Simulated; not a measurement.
Correlation energies from several functionals, in hartree. Species: Sb [Kr] 4d10 5s2 5p3; Sb22+ [Ar] 3d10 4s1; In2+ [Kr] 4d10 5s1. Method: non-relativistic Kohn-Sham, r2SCAN, spin-polarised, spherical densities, point nucleus; meta-GGA in the generalised Kohn-Sham scheme; computed with a radial shooting solver on a logarithmic mesh with Libxc functionals. Every spin shell is full or empty, so the densities are truly spherical. Functionals are evaluated on that one density, not self-consistently.

functional       Sb    Sb22+     In2+
PW92        -4.8339  -3.2892  -4.5666
Wigner      -2.6493  -1.5734  -2.5103
Chachiyo    -4.7692  -3.2587  -4.5067
PBEsol      -3.0594  -1.8484  -2.8743
LYP         -2.5538  -1.5807  -2.4149
P86         -3.0668  -1.9293  -2.8756
PW91        -2.9209  -1.7951  -2.7482
AM05        -4.5060  -3.0542  -4.2558
OP (B88)    -2.4748  -1.5481  -2.3508
TPSS        -2.7047  -1.6131  -2.5431
revTPSS     -2.7382  -1.6265  -2.5716
SCAN        -2.6981  -1.6044  -2.5290
Tao-Mo      -2.6106  -1.5512  -2.4564

Cost: 3 timed runs behind this took 0.21 to 0.3 s of wall time each, on one thread (processor not recorded).
